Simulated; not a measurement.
The dubnium ion Db10+, 95 electrons, occupied as [Rn] 5f9. Method: scalar-relativistic Kohn-Sham, PBEsol, spin-polarised, spherical densities, finite nucleus; open shells are filled with parallel spins first (spin-orbit coupling, left out, can overturn this in heavy ions); Fermi nuclear charge, rms radius 5.96 fm (estimated from 0.836 A^(1/3) + 0.57 fm); computed with a radial shooting solver on a logarithmic mesh with Libxc functionals.

Unscreened Slater integrals over Kohn-Sham orbitals (eV). They are taken over the spin-up orbitals. Empty in this configuration: 6d.

integral,value
"F0(6p,6p)",20.076
"F2(6p,6p)",11.105
"F0(6p,5f)",23.118
"F2(6p,5f)",9.8446
"G2(6p,5f)",4.8546
"G4(6p,5f)",3.9198
"F0(6p,6s)",21.553
"G1(6p,6s)",13.328
"F0(6p,6d)",17.956
"F2(6p,6d)",9.4502
"G1(6p,6d)",10.965
"G3(6p,6d)",7.0594
"F0(5f,5f)",30.635
"F2(5f,5f)",15.762
"F4(5f,5f)",10.548
"F6(5f,5f)",7.8511
"F0(5f,6s)",26.062
"G3(5f,6s)",6.9846
"F0(5f,6d)",19.823
"F2(5f,6d)",7.0973
"F4(5f,6d)",3.8293
"G1(5f,6d)",2.5664
"G3(5f,6d)",2.4100
"G5(5f,6d)",1.9849
"F0(6s,6s)",23.655
"F0(6s,6d)",18.848
"G2(6s,6d)",6.0191
"F0(6d,6d)",16.536
"F2(6d,6d)",9.1015
"F4(6d,6d)",6.3024

Derived for the open shells (J is the average intra-shell exchange parameter used in DFT+U). 5f: F4/F2 = 0.669, F6/F2 = 0.498, J = (286 F2 + 195 F4 + 250 F6)/6435 = 1.325 eV.

Cost: the run behind this took 0.32 s of wall time on one thread (processor not recorded).
